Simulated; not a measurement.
Results of a calculation; reference values are marked as such.
Be II, configuration 1s1.5 2s1 3s0.5 (fractional occupations, a model configuration).

Level of theory: scalar-relativistic Kohn-Sham, PBE, spin-unpolarised, spherical densities, finite nucleus; Fermi nuclear charge, rms radius 2.519 fm; without spin polarisation the odd electron is poorly described (a radial shooting solver on a logarithmic mesh with Libxc functionals).

Energy parts (eV):
total: -326.788
kinetic: 325.707
electron-nucleus: -711.542
Hartree: 111.782
exchange-correlation: -52.735

Orbitals (lengths in bohr, moments of r in powers of bohr; <r^-3> diverges for s and p1/2):
orbital  occ.  eigenvalue (eV)   <r^2>  <r^-3>
1s        1.5        -139.0119  0.2188       -
2s          1         -18.1915   4.762       -
3s        0.5          -5.4025   35.08       -

The highest occupied level is 3s at -5.402 eV. Summed over all electrons, <r^2> = 22.63 bohr^2, which gives a Langevin (diamagnetic) susceptibility term of -17.9 x 10^-6 cm^3/mol. The density falls to 0.001 e/bohr^3 at r = 3.38 bohr.

The calculation behind this took 0.03 s of wall time on one thread (processor not recorded).
